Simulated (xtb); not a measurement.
xtb input:

```bash
xtb mol.xyz --gfn 2 --ohess tight --chrg -1 --uhf 0
```
mol.xyz:
```
3

Sn     2.08857302     0.46120322    -0.01053887
Sn    -0.52927575     0.44246189     0.03645981
H     -1.50208717    -0.92934710    -0.00106529
```

### Question
Predict the final energy.

### Answer
-4.88436 Eh (GFN2-xTB).

This is the energy after optimisation, in which the structure rearranges: the Sn–H bond lengthens markedly and the H swings round towards the other Sn. The result need not be the lowest isomer of its formula. Whether it binds its extra electron was not tested at this geometry.
